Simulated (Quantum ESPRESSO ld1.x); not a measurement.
The numbers below are computed, except where a source is named.
The fermium ion Fm15+, configuration [Hg] 5f5. Code: ld1.x of Quantum ESPRESSO 7.5. Model: Dirac Kohn-Sham, PBEsol, spin-unpolarised, spherical densities, point nucleus; open shells are shared between the two j in proportion to 2j + 1.

Normalised radial functions P(r) = r R(r) (large component), r in bohr:

r	5s1/2	5d3/2
0.001762	0.2708	0.0004
0.002332	0.3020	0.0008
0.003085	0.3265	0.0015
0.004082	0.3371	0.0028
0.005401	0.3241	0.0053
0.007146	0.2755	0.0102
0.009455	0.1794	0.0194
0.01251	0.0296	0.0365
0.01655	-0.1640	0.0676
0.02173	-0.3573	0.1191
0.02875	-0.4860	0.2036
0.03804	-0.4407	0.3244
0.05033	-0.1494	0.4664
0.06659	0.3194	0.5746
0.08811	0.6747	0.5446
0.1166	0.5234	0.2667
0.1543	-0.2105	-0.2474
0.2041	-0.9190	-0.7303
0.27	-0.7153	-0.7412
0.3573	0.4532	-0.0750
0.4728	1.4997	0.8798
0.6205	1.5172	1.3987
0.8211	0.8249	1.2008
1.086	0.2467	0.6288
1.437	0.0372	0.1936
1.902	0.0024	0.0311
2.516	0.0001	0.0021
3.33	0.0000	0.0000

5s1/2: eigenvalue -719.68 eV, 4 radial nodes at r = 0.0131, 0.0554, 0.144, 0.325 bohr, <r> = 0.562 bohr, 90 % of the charge inside 0.791 bohr. 5d3/2: eigenvalue -422.64 eV, 2 radial nodes at r = 0.136, 0.365 bohr, <r> = 0.701 bohr, 90 % of the charge inside 1.01 bohr.

Run time: the calculation behind this took 0.97 s on one thread (processor not recorded).
